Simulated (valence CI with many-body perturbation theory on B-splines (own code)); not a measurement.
# Bk XCII: what each term of the Hamiltonian does

Calculated by relativistic CI+MBPT: four valence electrons over a frozen Dirac-Fock core [He], radial functions for each j: 11 s, 11 p, 9 d, 7 f, 5 g, 2 h, 1 i, with the one-electron correlation potential Σ1, the two-electron term Σ2, the three-electron term Σ3, Breit, model QED; selected CI, second order for the rest (own B-spline code, finite nucleus).

No measured spectrum was set against this ion. As an estimate, large intervals hold to a few tenths of a per cent, small ones and those within an open d or f shell to about a per cent. Among the levels kept, up to 280 cm⁻¹ of a level comes from second order outside the variational space, and about a tenth of that is noise between levels of different J, which matters for small intervals.

Each rung adds one term. CI alone is the Dirac-Coulomb CI over the frozen core; QED comes last and gives the full result, which names the levels. Energies are above (2s^2 2p1/2^2) J=0 on the same rung, in Ry.

Levels are named by their leading jj configuration (3d3/2^4 stands for four electrons in 3d with j = 3/2), which in mixed levels can hold well under half, so a name can repeat and another be missing. Letters in brackets count levels of one name in rising energy.

| Level | CI alone | + Σ1 | + Σ2 | + Σ3 | + Breit | Full |
| --- | --- | --- | --- | --- | --- | --- |
| (2s^2 2p1/2 2p3/2) J=1 | 387.2 | 387.3 | 387.3 | 387.3 | 382.1 | 382.2 |
| (2s^2 2p1/2 2p3/2) J=2 | 389.8 | 389.8 | 389.8 | 389.8 | 383.2 | 383.3 |
| (2s 2p1/2^2 2p3/2) J=2 | 423.6 | 423.6 | 423.6 | 423.6 | 421.2 | 417.8 |
| (2s 2p1/2^2 2p3/2) J=1 | 432.5 | 432.5 | 432.5 | 432.5 | 430.8 | 427.4 |
| (2s^2 2p3/2^2) J=2 | 780.3 | 780.3 | 780.3 | 780.3 | 769.9 | 770.1 |
| (2s^2 2p3/2^2) J=0 | 785.7 | 785.8 | 785.8 | 785.7 | 776.9 | 777.1 |
| (2s 2p1/2 2p3/2^2) J=2 [a] | 807.9 | 807.9 | 807.9 | 807.9 | 800.9 | 797.6 |
| (2s 2p1/2 2p3/2^2) J=3 | 813.5 | 813.6 | 813.6 | 813.5 | 804.2 | 800.9 |
| (2s 2p1/2 2p3/2^2) J=0 | 818.0 | 818.1 | 818.0 | 818.0 | 812.4 | 809.1 |
| (2s 2p1/2 2p3/2^2) J=1 [a] | 821.5 | 821.5 | 821.5 | 821.5 | 814.8 | 811.5 |
| (2s 2p1/2 2p3/2^2) J=2 [b] | 823.0 | 823.0 | 823.0 | 823.0 | 815.0 | 811.7 |
| (2s 2p1/2 2p3/2^2) J=1 [b] | 822.2 | 822.2 | 822.2 | 822.2 | 815.5 | 812.2 |
| (2p1/2^2 2p3/2^2) J=2 | 859.8 | 859.8 | 859.8 | 859.7 | 856.1 | 849.3 |
| (2p1/2^2 2p3/2^2) J=0 | 865.4 | 865.3 | 865.3 | 865.3 | 863.2 | 856.4 |
| (2s 2p3/2^3) J=2 | 1207.0 | 1207.0 | 1207.0 | 1207.0 | 1195.3 | 1192.2 |
| (2s 2p3/2^3) J=1 | 1215.8 | 1215.9 | 1215.9 | 1215.9 | 1204.9 | 1201.7 |
| (2p1/2 2p3/2^3) J=1 | 1249.0 | 1249.0 | 1249.0 | 1248.9 | 1241.3 | 1234.5 |
| (2p1/2 2p3/2^3) J=2 | 1251.5 | 1251.5 | 1251.5 | 1251.5 | 1242.4 | 1235.6 |
| (2s^2 2p1/2 3s) J=0 | 1501.1 | 1501.2 | 1501.2 | 1501.1 | 1494.2 | 1494.8 |

(1) How does the ionisation energy move along the ladder, and which term matters most?

Results:

(1) CI alone 35635, + Σ1 35636, + Σ2 35636, + Σ3 35636, + Breit 35525, + QED 35517 eV. The largest step is Breit, -111 eV. NIST lists 35500 ± 300 eV (theoretical).

Time and hardware: the calculation behind this took 3.6 min of wall time on one thread of Arm Neoverse V1. The host was shared with other jobs.
